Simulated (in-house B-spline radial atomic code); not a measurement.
Al⁺. Computed with a B-spline radial atomic code. Model: all-electron spherical atom, spin shells full or empty, radial basis limit, no spin-orbit coupling: exact exchange with a local potential (Slater, KLI or optimised effective potential, whose far tail is KLI's), no correlation.

The run also made RPA and GW results, which its time includes.

The Slater potential averages the orbital exchange potentials with the orbital densities as weights, KLI adds orbital constants, and the optimised effective potential minimises the exact-exchange energy among local potentials. So their energies lie above Hartree-Fock in the order OEP, KLI, Slater. All fall off as −1/r, unlike LDA and GGA exchange.

Command:
```bash
python run_gw.py task.json out
```
Settings (lengths in bohr, energies in hartree):
```
Z                      13
electrons              12
configuration          [Ne] 3s2
hamiltonian            nr
method                 oep
lmax                   9
spin_polarised         False
box_radius             23.78
intervals              69
ion_configuration      [Ne] 3s1
```

Run time, properties included: 6.3 s on 1 thread of Arm Neoverse N1, with other jobs on the host.

Given: hamiltonian non-relativistic; mean-field start exchange-only OEP.

Computed: energy above Hartree-Fock 3.2374 millihartree; virial ratio -E/T less 1 0.

```json
{"radius (bohr)": "0.00385", "r times exchange potential (hartree bohr)": "-0.039299"}
{"radius (bohr)": "0.0047", "r times exchange potential (hartree bohr)": "?"}
{"radius (bohr)": "0.00575", "r times exchange potential (hartree bohr)": "-0.058563"}
{"radius (bohr)": "0.00703", "r times exchange potential (hartree bohr)": "-0.071466"}
{"radius (bohr)": "0.00859", "r times exchange potential (hartree bohr)": "-0.087074"}
{"radius (bohr)": "0.0105", "r times exchange potential (hartree bohr)": "-0.106"}
{"radius (bohr)": "0.0128", "r times exchange potential (hartree bohr)": "-0.12846"}
{"radius (bohr)": "0.0157", "r times exchange potential (hartree bohr)": "-0.15618"}
{"radius (bohr)": "0.0192", "r times exchange potential (hartree bohr)": "-0.18866"}
{"radius (bohr)": "0.0235", "r times exchange potential (hartree bohr)": "-0.22689"}
{"radius (bohr)": "0.0287", "r times exchange potential (hartree bohr)": "-0.27044"}
{"radius (bohr)": "0.0351", "r times exchange potential (hartree bohr)": "-0.31975"}
{"radius (bohr)": "0.0428", "r times exchange potential (hartree bohr)": "-0.37259"}
{"radius (bohr)": "0.0524", "r times exchange potential (hartree bohr)": "-0.42852"}
{"radius (bohr)": "0.064", "r times exchange potential (hartree bohr)": "-0.48192"}
{"radius (bohr)": "0.0783", "r times exchange potential (hartree bohr)": "-0.528"}
{"radius (bohr)": "0.0957", "r times exchange potential (hartree bohr)": "-0.55767"}
{"radius (bohr)": "0.117", "r times exchange potential (hartree bohr)": "-0.55944"}
{"radius (bohr)": "0.143", "r times exchange potential (hartree bohr)": "-0.52075"}
{"radius (bohr)": "0.175", "r times exchange potential (hartree bohr)": "-0.45342"}
{"radius (bohr)": "0.214", "r times exchange potential (hartree bohr)": "-0.45236"}
{"radius (bohr)": "0.261", "r times exchange potential (hartree bohr)": "-0.58157"}
{"radius (bohr)": "0.319", "r times exchange potential (hartree bohr)": "-0.74176"}
{"radius (bohr)": "0.391", "r times exchange potential (hartree bohr)": "-0.87135"}
{"radius (bohr)": "0.477", "r times exchange potential (hartree bohr)": "-0.96567"}
{"radius (bohr)": "0.584", "r times exchange potential (hartree bohr)": "-1.017"}
{"radius (bohr)": "0.713", "r times exchange potential (hartree bohr)": "-1.0052"}
{"radius (bohr)": "0.872", "r times exchange potential (hartree bohr)": "?"}
{"radius (bohr)": "1.07", "r times exchange potential (hartree bohr)": "-0.744"}
{"radius (bohr)": "1.3", "r times exchange potential (hartree bohr)": "-0.5635"}
{"radius (bohr)": "1.59", "r times exchange potential (hartree bohr)": "-0.66968"}
{"radius (bohr)": "1.95", "r times exchange potential (hartree bohr)": "-0.83659"}
{"radius (bohr)": "2.38", "r times exchange potential (hartree bohr)": "-0.91125"}
{"radius (bohr)": "2.91", "r times exchange potential (hartree bohr)": "-0.95687"}
{"radius (bohr)": "3.56", "r times exchange potential (hartree bohr)": "-0.98402"}
{"radius (bohr)": "4.35", "r times exchange potential (hartree bohr)": "-0.99612"}
{"radius (bohr)": "5.32", "r times exchange potential (hartree bohr)": "-0.99927"}
```

What belongs in the row 0.0047?

r times exchange potential (hartree bohr): -0.047932.

What belongs in the row 0.872?

r times exchange potential (hartree bohr): -0.91968.

```csv
occupied,level (hartree),Hartree-Fock level (hartree)
1s,-55.884,-58.812
2s,-4.4774,-5.2176
2p,?,?
3s,-0.65233,-0.6523
```

What belongs in the row 2p?

level (hartree): -3.0493; Hartree-Fock level (hartree): -3.5227.

| empty | level (hartree) |
| --- | --- |
| 3p | -0.44813 |
| 4s | ? |
| 3d | -0.23611 |
| 4p | -0.20125 |

What belongs in the row 4s?

level (hartree): -0.25647.

The highest level, 3s, differs from Hartree-Fock by -0.00082 eV and the deepest, 1s, by +79.7 eV: a local potential can match the highest level but can't give each shell its own exchange.
